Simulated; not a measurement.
An input meant for methyldiphenylsulfonium nonaflate (C17H13F9O3S2) (charge 0, singlet).

```yaml
crystal:
  periodic: [false, false, false]
  atoms:
    - {symbol: C, position_ang: [-0.654688, -1.567925, 2.143316]}
    - {symbol: S, position_ang: [0.023852, -0.194858, 1.178201]}
    - {symbol: C, position_ang: [-1.398096, 0.850106, 0.914986]}
    - {symbol: C, position_ang: [-2.341766, 1.158904, 1.903801]}
    - {symbol: C, position_ang: [-3.442438, 1.944625, 1.557739]}
    - {symbol: C, position_ang: [-3.597230, 2.398818, 0.241894]}
    - {symbol: C, position_ang: [-2.656551, 2.067272, -0.737012]}
    - {symbol: C, position_ang: [-1.547527, 1.283448, -0.407814]}
    - {symbol: C, position_ang: [1.034758, 0.640488, 2.414518]}
    - {symbol: C, position_ang: [0.704173, 1.845469, 3.040187]}
    - {symbol: C, position_ang: [1.620490, 2.407744, 3.935452]}
    - {symbol: C, position_ang: [2.839285, 1.773343, 4.191930]}
    - {symbol: C, position_ang: [3.162258, 0.578201, 3.539323]}
    - {symbol: C, position_ang: [2.268304, 0.007663, 2.631369]}
    - {symbol: H, position_ang: [-1.076953, -1.204229, 3.088515]}
    - {symbol: H, position_ang: [0.190654, -2.252894, 2.288010]}
    - {symbol: H, position_ang: [-1.390764, -2.038746, 1.478946]}
    - {symbol: H, position_ang: [-2.226166, 0.797574, 2.929384]}
    - {symbol: H, position_ang: [-4.186982, 2.196205, 2.318292]}
    - {symbol: H, position_ang: [-4.466427, 3.007722, -0.022153]}
    - {symbol: H, position_ang: [-2.788372, 2.405121, -1.768532]}
    - {symbol: H, position_ang: [-0.819435, 0.981217, -1.164703]}
    - {symbol: H, position_ang: [-0.240525, 2.351411, 2.828292]}
    - {symbol: H, position_ang: [1.375642, 3.352140, 4.430295]}
    - {symbol: H, position_ang: [3.548232, 2.220619, 4.894199]}
    - {symbol: H, position_ang: [4.124498, 0.091671, 3.721457]}
    - {symbol: H, position_ang: [2.515756, -0.906408, 2.078474]}
    - {symbol: O, position_ang: [0.910098, -3.836564, -1.515945]}
    - {symbol: S, position_ang: [0.805473, -2.532948, -0.862353]}
    - {symbol: O, position_ang: [-0.569054, -1.952357, -0.760015]}
    - {symbol: O, position_ang: [1.609936, -2.347333, 0.380868]}
    - {symbol: C, position_ang: [1.648895, -1.345615, -2.038149]}
    - {symbol: F, position_ang: [1.411357, -0.067769, -1.633083]}
    - {symbol: F, position_ang: [2.977429, -1.552423, -1.982855]}
    - {symbol: C, position_ang: [1.259960, -1.445223, -3.532811]}
    - {symbol: F, position_ang: [1.720927, -2.601458, -4.028392]}
    - {symbol: F, position_ang: [1.893853, -0.422393, -4.169492]}
    - {symbol: C, position_ang: [-0.244394, -1.331081, -3.879481]}
    - {symbol: F, position_ang: [-0.869321, -2.467688, -3.559631]}
    - {symbol: F, position_ang: [-0.797822, -0.296502, -3.202347]}
    - {symbol: C, position_ang: [-0.511095, -1.058090, -5.383962]}
    - {symbol: F, position_ang: [-1.810944, -1.242148, -5.625430]}
    - {symbol: F, position_ang: [-0.198686, 0.196469, -5.704405]}
    - {symbol: F, position_ang: [0.189388, -1.891595, -6.150907]}
basis:
  gaussian: {orbitals: def2-mTZVPP, fitting: {mean_field: def2-universal-jkfit}}
total_charge: -2
hamiltonian: {xc: {name: RPBE}}
scf: {omitted_lower_state_checks: [starts]}
output: {forces: true}
```

```sh
$ dft run in.yaml --threads 2 --pin off --events-out ev --progress --plain --max-ram 22528MiB --backend cuda --devices 0, --max-vram 18GiB
```

Shortened log:

```
Functional definition: RPBE
2689 factors; integrals over basis functions are off by at most 1.6e0 eV
mean field evaluation 1: about -70049.4472 eV, gradient 1.6e2 eV
mean field evaluation 2: about -68303.0436 eV, gradient 6.0e2 eV
mean field evaluation 4: about -70049.9294 eV, gradient 1.4e2 eV
mean field evaluation 8: about -70106.4082 eV, gradient 3.9e1 eV
mean field evaluation 16: about -70112.5463 eV, gradient 6.5e-1 eV
mean field evaluation 32: about -70112.5385 eV, gradient 3.4e-5 eV
mean field -70112.53853285 eV, -2576.5882670966 hartree, gradient 4.9e-6 eV, S^2 0.000000; 0 other end points of the search recorded, 0 dependent functions left out
reference -70112.53860219 eV, -2576.5882696449 hartree; 127, 127 occupied and 603, 603 virtual orbitals, 2689 factors
Total energy: -70112.53860219 eV, -2576.5882696449 hartree
Atom 0 force    -0.513942    -1.555880     1.095653 eV/Å
Atom 1 force    -0.530054     3.337159    -0.280342 eV/Å
Atom 2 force     2.637769    -1.208000    -0.677526 eV/Å
Atom 3 force    -1.294314     0.207265     1.584919 eV/Å
Atom 4 force     0.140571    -0.105206     0.071556 eV/Å
Atom 5 force    -1.740365     0.936831     0.832938 eV/Å
Atom 6 force     1.493771    -0.642648    -1.285572 eV/Å
Atom 7 force    -0.719451     0.656349    -0.909384 eV/Å
Atom 8 force    -1.675891    -0.737419    -0.706466 eV/Å
Atom 9 force     0.143608     0.791770     0.624665 eV/Å
Atom 10 force    -1.510203     0.705157    -0.484978 eV/Å
Atom 11 force     1.661144    -0.143052     0.943744 eV/Å
Atom 12 force     0.088878    -0.174794    -0.472364 eV/Å
Atom 13 force     1.686366    -0.674164     0.320070 eV/Å
Atom 14 force    -0.032492    -0.135506     0.032386 eV/Å
Atom 15 force    -0.164595    -0.045398     0.221991 eV/Å
Atom 16 force    -0.087135    -0.036433     0.219039 eV/Å
Atom 17 force    -0.016669     0.011484    -0.073284 eV/Å
Atom 18 force    -0.074463     0.029057     0.072584 eV/Å
Atom 19 force    -0.064700     0.061471     0.015010 eV/Å
Atom 20 force     0.004903    -0.004245    -0.076698 eV/Å
Atom 21 force    -0.127641     0.141845     0.154657 eV/Å
Atom 22 force     0.010437    -0.100011    -0.029815 eV/Å
Atom 23 force    -0.046302     0.052693     0.024829 eV/Å
Atom 24 force     0.063287    -0.005839     0.071479 eV/Å
Atom 25 force     0.110159    -0.035532     0.043421 eV/Å
Atom 26 force    -0.015674     0.105804     0.236612 eV/Å
Atom 27 force     0.250215    -2.069790    -0.911279 eV/Å
Atom 28 force    -0.558649     1.221121     1.065216 eV/Å
Atom 29 force    -0.530126    -0.518810    -0.554406 eV/Å
Atom 30 force     0.812163    -0.578728     0.255668 eV/Å
Atom 31 force    -0.808473    -0.034378    -0.058774 eV/Å
Atom 32 force     0.098869     0.705723     0.167126 eV/Å
Atom 33 force     1.529983    -0.193157    -0.023785 eV/Å
Atom 34 force    -0.876005     0.334169     0.956341 eV/Å
Atom 35 force     0.835591    -1.377608    -0.827558 eV/Å
Atom 36 force     0.955614     0.985147    -0.962599 eV/Å
Atom 37 force     0.750795     0.407086    -0.190275 eV/Å
Atom 38 force    -0.898065    -1.205334     0.243935 eV/Å
Atom 39 force    -0.693747     0.704215     0.418964 eV/Å
Atom 40 force     0.148824    -0.135107     1.364731 eV/Å
Atom 41 force    -1.389565    -0.142838    -0.531683 eV/Å
Atom 42 force     0.251435     1.326825    -0.723478 eV/Å
Atom 43 force     0.694139    -0.861296    -1.257266 eV/Å
Dipole moment:     0.129383    -0.669663    -2.594984 e Å
Checks for a lower state left out: starts
```

In this input the charge is far from what the species holds (-2 typed, 0 meant). The calculation finished and met its thresholds. The result belongs to that input, not to the species as meant.

A multiply charged anion in the gas phase is held together partly by the finite basis. The highest occupied level of an anion often lies above zero with these methods, and sets without diffuse functions describe the outer electron poorly.

Run time: the run behind this (44 atoms in its input) took 8.5 s of wall time on one NVIDIA H100 GPU, with 2 threads of AMD EPYC 7R13. The host and GPU were shared with other jobs. The program was a development build.
